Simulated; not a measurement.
input.yaml

```yaml
crystal:
  periodic: [false, false, false]
  atoms:
    - { symbol: B, position_ang: [0.0, 0.0, 0.0] }
    - { symbol: F, position_ang: [0.0, 0.0, 1.67] }
    - { symbol: H, position_ang: [1.0305, 0.0, -0.595] }
    - { symbol: H, position_ang: [-1.0305, 0.0, -0.595] }
    - { symbol: O, position_ang: [0.0715, -1.6212, 0.5392] }
    - { symbol: Si, position_ang: [-0.6985, -2.9178, -0.2012] }
    - { symbol: H, position_ang: [0.2063, -4.0629, -0.2427] }
    - { symbol: H, position_ang: [-1.8953, -3.2713, 0.5566] }
    - { symbol: H, position_ang: [-1.0766, -2.5477, -1.562] }
    - { symbol: H, position_ang: [0.0453, -1.0266, 1.5024] }
basis:
  gaussian: { orbitals: "6-31G*" }
hamiltonian:
  xc: pbe0
  dispersion: d4
relax:
  f_tol: 0.15
  max_steps: 25
  restrain:
    - { distance: [0, 4], at: 1.41, k: 30.0 }
    - { distance: [9, 1], at: 0.92, k: 30.0 }
    - { distance: [0, 1], at: 2.52, k: 30.0 }
    - { distance: [9, 4], at: 2.21, k: 30.0 }
```

Command:

```bash
$ dft run input.yaml --threads 1 --pin off --max-ram 2048MiB --backend cpu --events-out ev --progress --plain --runs-dir out
```

Hardware: 1 thread of Arm Neoverse V2 (shared host).

Question: Roughly how long does this run take, and how much memory?

Answer: 46 s, with a peak of 0.14 GiB, for 14 ionic steps.
